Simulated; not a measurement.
`F[Si](F)(F)O[Si](Cl)(Cl)Cl` + `C#CC` → `C#C[Si](Cl)(Cl)Cl` + `CO[Si](F)(F)F`  (formal exchange of groups at the Si–O bond)

Gas-phase electronic energies from the program, PBE0-D4/def2-TZVP geometries. CCSD(T)/CBS adds triple-zeta CCSD(T) − MP2 to the extrapolated MP2 energy (def2 sets, frozen cores). This one scheme is used for every species. DFT in def2-TZVPP. B3LYP here is the variant with VWN-RPA as its local correlation; programs differ in this. Each species was taken in one conformer, which may not be the lowest.

`F[Si](F)(F)O[Si](Cl)(Cl)Cl`:

Z-matrix (Å, degrees):
```
Si
F 1 1.566
F 1 1.564 2 108.8
F 1 1.566 2 108.6 3 -118.3
O 1 1.598 2 110.7 3 120.1
Si 5 1.613 1 154.9 2 47.9
Cl 6 2.019 5 109.3 1 -71.6
Cl 6 2.020 5 109.4 1 48.6
Cl 6 2.016 5 108.2 1 168.6
```

`C#CC`:

Cartesian coordinates in Å:
```
C -0.761 -0.707 1.346
C -0.224 -0.208 0.396
C 0.425 0.395 -0.751
H -1.237 -1.150 2.188
H -0.285 0.537 -1.570
H 0.844 1.370 -0.494
H 1.238 -0.237 -1.115
```

`C#C[Si](Cl)(Cl)Cl`:

Cartesian coordinates in Å:
```
C 1.415 -1.034 -1.022
C 0.575 -0.420 -0.415
Si -0.680 0.497 0.491
Cl -1.180 2.170 -0.538
Cl 0.039 1.022 2.311
Cl -2.329 -0.657 0.732
H 2.159 -1.578 -1.559
```

`CO[Si](F)(F)F`:

Z-matrix (Å, degrees):
```
C
O 1 1.417
H 1 1.093 2 110.9
H 1 1.093 2 110.9 3 -121.7
H 1 1.089 2 107.6 3 119.1
Si 2 1.596 1 127.0 3 61.4
F 6 1.566 2 108.3 1 179.8
F 6 1.574 2 112.2 1 -60.3
F 6 1.574 2 112.2 1 59.8
```

CCSD(T)/CBS gives +160.1 kJ/mol.

Question: Another level gave +145.8 kJ/mol. Which?
A. BHLYP-D4/def2-TZVPP
B. LC-ωPBE/def2-TZVPP
C. revPBE/def2-TZVPP
D. B3LYP/def2-TZVPP

Answer: C. revPBE 145.8, LC-ωPBE 163.3, B3LYP 156.8, BHLYP-D4 170.6 kJ/mol.

Largest T1 diagnostic among the species: 0.011.

The D4 term adds +5.1 kJ/mol with B3LYP and +3.2 kJ/mol with PBE0; it sums over pairs of atoms, weighted by their polarisabilities, and B3LYP, whose exchange is more repulsive, gets the larger term. From r2SCAN to r2SCAN0 (25 % exact exchange), in def2-TZVPP and without D4, ΔE moves by +5.4 kJ/mol. In def2-TZVPP, CCSD(T) changes the Hartree–Fock value by −11.6 kJ/mol (the triples alone add −3.3 kJ/mol) and MP2 changes it by −9.5 kJ/mol.

CCSD(T)/CBS has its own doubt, a few kJ/mol and more with outer-core shells, so smaller differences from it don't rank the levels.

Wall-clock times of runs on species here (7 to 9 atoms): LC-wPBE/def2-TZVPP single point (3 runs), 0.75 to 2.2 s each on 4 threads; PBE0-D4/def2-TZVPP single point (4 runs), 0.75 to 3.7 s each on 3 to 4 threads, plus one NVIDIA H100 GPU for one of the runs; PBE0-D4/def2-TZVP relaxation (4 runs), 4.9 to 22 s each on 3 to 4 threads, plus one NVIDIA H100 GPU for one of the runs; PBE0-D4/def2-TZVP vibrational analysis (4 runs), 21 s to 1.9 min each on 3 to 4 threads, plus one NVIDIA H100 GPU for one of the runs. They ran on various Arm Neoverse and Intel Xeon processors (where recorded). Some hosts and some GPUs were shared, so the times are rough. The program was a development build.
